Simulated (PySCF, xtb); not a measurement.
C₄H₁₀N, SMILES CC(C)(N)[CH2], multiplicity 2. The values are those of a single conformer.

Harmonic wavenumbers (cm⁻¹) from GFN2-xTB (xtb) at its own minimum, in rising order: 152, 196, 221, 274, 301, 325, 387, 420, 435, 547, 806, 892, 909, 950, 958, 983, 1010, 1069, 1160, 1270, 1289, 1393, 1398, 1413, 1482, 1489, 1492, 1500, 1545, 3030, 3032, 3045, 3047, 3049, 3051, 3114, 3154, 3385, 3418.

Question: What does PySCF 2.14.0 with PBE-D3(BJ)/def2-SVP give at its own minimum? (An estimate is asked for; the answer gives what the named calculation found.)

Answer: 211, 253, 274, 310, 312, 340, 382, 428, 439, 548, 756, 837, 886, 916, 918, 964, 977, 1079, 1135, 1239, 1289, 1338, 1338, 1382, 1402, 1406, 1416, 1430, 1573, 2965, 2969, 3053, 3055, 3057, 3075, 3078, 3171, 3371, 3456. Paired by order, the mean absolute difference is 34 cm⁻¹ and the zero-point energies are 82.3 and 81.5 kcal/mol.
